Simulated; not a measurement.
The gradient vanishes at this geometry of B5 (point group C2v).

```xyz
5

B      1.6319     0.0144     0.0000
B      0.4737     1.0665     0.0000
B     -1.0057     0.5920     0.0000
B     -1.3358    -0.9376     0.0000
B      0.2359    -0.7354     0.0000
```
Charge 0, spin multiplicity 2.

Q: Minimum or saddle, according to PBE0-D3(BJ)/def2-TZVP, unrestricted?

A: Minimum. Vibrational wavenumbers (cm⁻¹): 254, 340, 513, 632, 742, 969 (the lowest ones). The finite-difference Hessian keeps the D3 coordination weights fixed. <S²> is 0.96 against 0.75 for a pure state. The multiplicity was held at 2; other spin states were not compared, and one may lie lower.
